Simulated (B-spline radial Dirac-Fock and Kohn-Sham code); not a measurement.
**Magnetic form factor of the 5d shell of Rf²⁸⁺**

System: Rf²⁸⁺, configuration [Xe] 4f14 5d8 (predicted ground configuration).

Model: Dirac-Fock densities. Program: a radial atomic solver. ⟨j_K⟩ is the integral of the 5d radial density with the spherical Bessel function j_K(4πsr), s = sin θ/λ.

| s (Å⁻¹) | ⟨j0⟩ | ⟨j2⟩ | ⟨j4⟩ |
| --- | --- | --- | --- |
| 0 | 1.0000 | 0.0000 | 0.0000 |
| 0.05 | 0.9921 | 0.0032 | 0.0000 |
| 0.1 | 0.9687 | 0.0124 | 0.0001 |
| 0.15 | 0.9308 | 0.0273 | 0.0003 |
| 0.2 | 0.8798 | 0.0470 | 0.0008 |
| 0.25 | 0.8176 | 0.0704 | 0.0019 |
| 0.3 | 0.7465 | 0.0962 | 0.0038 |
| 0.35 | 0.6690 | 0.1231 | 0.0066 |
| 0.4 | 0.5878 | 0.1497 | 0.0107 |
| 0.45 | 0.5055 | 0.1748 | 0.0161 |
| 0.5 | 0.4243 | 0.1971 | 0.0228 |
| 0.6 | 0.2741 | 0.2300 | 0.0401 |
| 0.7 | 0.1502 | 0.2437 | 0.0612 |
| 0.8 | 0.0593 | 0.2375 | 0.0838 |
| 0.9 | 0.0021 | 0.2144 | 0.1049 |
| 1 | -0.0256 | 0.1795 | 0.1217 |
| 1.1 | -0.0305 | 0.1387 | 0.1322 |
| 1.2 | -0.0204 | 0.0977 | 0.1353 |
| 1.4 | 0.0171 | 0.0312 | 0.1208 |
| 1.6 | 0.0474 | -0.0037 | 0.0881 |

Radial moments of the shell: ⟨r²⟩ = 0.4300, ⟨r⁴⟩ = 0.2577, ⟨r⁶⟩ = 0.1974 in powers of bohr.

Values without a named source are computed, but for edge energies of neutral atoms, which are taken from tables.
